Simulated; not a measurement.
Cost and result up the ladder for GaH2(NMe2) (C2H8GaN) (12 atoms). The state is a singlet with charge 0. Geometry: B3LYP-D4/def2-SVP.

```csv
atom,x (Å),y (Å),z (Å)
C1,-0.179,1.168,0.770
C2,-0.595,-1.194,0.457
Ga3,1.016,0.035,-1.613
N4,0.038,0.001,-0.061
H5,1.137,-1.327,-2.375
H6,1.625,1.422,-2.007
H7,-1.258,1.402,0.876
H8,0.316,2.053,0.342
H9,0.218,1.021,1.795
H10,-0.408,-2.056,-0.201
H11,-0.218,-1.453,1.468
H12,-1.693,-1.071,0.549
```

The program on 2 threads of Arm Neoverse V1 on a shared host. Times are rough, and most runs start from the orbitals of an earlier one. r2SCAN0-D4/def2-TZVP serves as the yardstick here, not as an exact answer. Differences are given only for rows in sets of like size (and for xTB, whose basis is part of the method), since another set adds its own error. Binding counts from free atoms at the same level (C triplet, Ga doublet, N quartet, H doublet; other spins of the atoms weren't run), without zero-point energy or a counterpoise term.

Correlated methods freeze 12 core orbitals; core or outer-core shells of Ga are correlated, in sets that lack core-valence functions. The rows differ in basis, and correlated rows in double-zeta sets carry the largest basis error. Another isomer (singlet) lies 1.27 eV lower at PBE0-D4/def2-TZVP; other spin states weren't run for this one.

Correlated methods converge slowly with the basis, most of all in double-zeta sets.

```csv
level,functions,wall time
PBE-D4/def2-SVP,114,1.8 s
PBE0-D4/def2-SVP,114,2.3 s
revPBE-D4/def2-TZVP,189,2.9 s
MP2/def2-TZVP,189,3.4 s
PBE-D4/def2-TZVP (with forces),189,3.7 s
PBE0-D4/def2-TZVP,189,4.3 s
r2SCAN-D4/def2-TZVP,189,6 s
r2SCAN0-D4/def2-TZVP,189,7 s
CCSD(T)/def2-SVP,114,14 s
```

Estimate what each level gives for the binding energy per atom (eV).


```
                         level  binding energy per atom (eV)  difference from r2SCAN0-D4/def2-TZVP (eV)
               PBE-D4/def2-SVP                          3.57                                          –
              PBE0-D4/def2-SVP                          3.53                                          –
           revPBE-D4/def2-TZVP                          3.47                                       0.02
                 MP2/def2-TZVP                          3.39                                      -0.06
PBE-D4/def2-TZVP (with forces)                          3.55                                       0.09
             PBE0-D4/def2-TZVP                          3.50                                       0.04
           r2SCAN-D4/def2-TZVP                          3.50                                       0.04
          r2SCAN0-D4/def2-TZVP                          3.45                                       0.00
              CCSD(T)/def2-SVP                          3.35                                          –
```
